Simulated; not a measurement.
Polarisabilities and homonuclear dispersion coefficients (atomic units). Code: a radial shooting solver on a logarithmic mesh with Libxc functionals. Model: scalar-relativistic Kohn-Sham, PBE, spin-unpolarised, spherical densities, finite nucleus; Fermi nuclear charge, rms radius of each element as measured or else 0.836 A^(1/3) + 0.57 fm. Response by self-consistent Sternheimer equations with the Hartree and adiabatic LDA kernel, the relativistic mass of each level held fixed and spin-orbit coupling left out. For heavy and open-shell atoms this level of theory can miss by tens of per cent. "Uncoupled" leaves out the induced potential. Quadrupole and octupole values are given only where no p, d or f shell is open.

[
 {"species": "Ra", "configuration": "[Rn] 7s2", "alpha1 (bohr^3)": "231.7", "alpha1, uncoupled": "402.5", "alpha2 (bohr^5)": "7614", "alpha3 (bohr^7)": "216100", "C6": "4497", "C8": "693100", "recommended alpha1": "246 +/- 4"},
 {"species": "Ra+", "configuration": "[Rn] 7s1", "alpha1 (bohr^3)": "98.91", "alpha1, uncoupled": "138.2", "alpha2 (bohr^5)": "2663", "alpha3 (bohr^7)": "35930", "C6": "1111", "C8": "110000", "recommended alpha1": "-"},
 {"species": "Ra2+", "configuration": "[Rn]", "alpha1 (bohr^3)": "13.81", "alpha1, uncoupled": "23.47", "alpha2 (bohr^5)": "68.72", "alpha3 (bohr^7)": "666.0", "C6": "123.6", "C8": "3203", "recommended alpha1": "-"},
 {"species": "Ra3+", "configuration": "[Hg] 6p5", "alpha1 (bohr^3)": "10.55", "alpha1, uncoupled": "17.66", "alpha2 (bohr^5)": "-", "alpha3 (bohr^7)": "-", "C6": "82.07", "C8": "-", "recommended alpha1": "-"},
 {"species": "Ra4+", "configuration": "[Hg] 6p4", "alpha1 (bohr^3)": "8.215", "alpha1, uncoupled": "13.65", "alpha2 (bohr^5)": "-", "alpha3 (bohr^7)": "-", "C6": "55.73", "C8": "-", "recommended alpha1": "-"},
 {"species": "Ra5+", "configuration": "[Hg] 6p3", "alpha1 (bohr^3)": "6.466", "alpha1, uncoupled": "10.75", "alpha2 (bohr^5)": "-", "alpha3 (bohr^7)": "-", "C6": "38.29", "C8": "-", "recommended alpha1": "-"},
 {"species": "Ra6+", "configuration": "[Hg] 6p2", "alpha1 (bohr^3)": "5.107", "alpha1, uncoupled": "8.571", "alpha2 (bohr^5)": "-", "alpha3 (bohr^7)": "-", "C6": "26.38", "C8": "-", "recommended alpha1": "-"}
]

Recommended values: Schwerdtfeger and Nagle, table of static dipole polarisabilities (2023 update), measured or computed.

Beside tabulated values, note that spin-unpolarised runs miss the spin-polarisation part of the exchange energy of open shells.

Run times: 7 timed runs behind this took 0.77 to 4.7 s of wall time each (median 1.1 s), on one thread (processor not recorded).
